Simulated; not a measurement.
**How methods differ on CH2NOSn (SMILES O=C=[N][SnH2])**

CH2NOSn: 6 atoms, total charge 0, spin state doublet. As SMILES, `O=C=[N][SnH2]`. The shape was relaxed beforehand at PBE0/def2-SVP.

```xyz
6

O     1.6970   -2.1138    1.2060
C     1.0782   -1.2369    0.7351
N     0.4807   -0.3060    0.2632
Sn   -1.1165    0.5600   -0.6665
H    -0.4221    1.3049   -2.0634
H    -1.6752    1.7278    0.4794
```

Quantity: the dissociation energy of the C2–O1 bond into doublet CH2NSn and triplet O (shapes relaxed at PBE0/def2-SVP, no zero-point term), in eV. The values are calculated.

| level | kind | program | value (eV) | less CCSD(T)/def2-SVP | CPU time (all runs) |
| --- | --- | --- | --- | --- | --- |
| UHF/def2-SVP (core potential) | Hartree–Fock | unnamed code | 3.51 | -2.00 | 2.5 s |
| UBLYP/def2-SVP (core potential) | GGA | unnamed code | 6.43 | +0.92 | 5.3 s |
| UB3LYP/def2-SVP (core potential) | global hybrid | unnamed code | 6.17 | +0.66 | 6.9 s |
| UPBE0-D4/def2-SVP (core potential) | global hybrid | unnamed code | 6.32 | +0.81 | 7.1 s |
| U-wB97M-V/def2-SVP (core potential) | range-separated hybrid | unnamed code | 6.11 | +0.60 | 30 s |
| UCAM-B3LYP/def2-SVP (core potential) | range-separated hybrid | unnamed code | 6.17 | +0.66 | 8.4 s |
| UMP2/def2-SVP (core potential) | perturbation theory | unnamed code | 6.02 | +0.51 | 3.1 s |
| UCCSD(T)/def2-SVP (core potential) | coupled cluster or CI | unnamed code | 5.51 | 0.00 | 37 s |

UCCSD(T)/def2-SVP (core potential) is the highest level here, not the true value. Spin-orbit coupling, which can split open shells on such heavy atoms by tenths of an eV, is left out. The values span 3.51 to 6.43 eV. Hartree–Fock misses the correlation of the electron pair that is broken and comes out low. Measured bond enthalpies also hold zero-point and thermal terms, a few tenths of an eV less. In the correlated wave-function rows the outer d shell of Sn is correlated, in sets not made for it. Times are those of the runs behind each value, whatever else they computed, on shared processors of several kinds: orders of magnitude only.

Hardware used for the timed run behind this: one thread of Arm Neoverse V1. The host was shared with other jobs. The program was a development build.
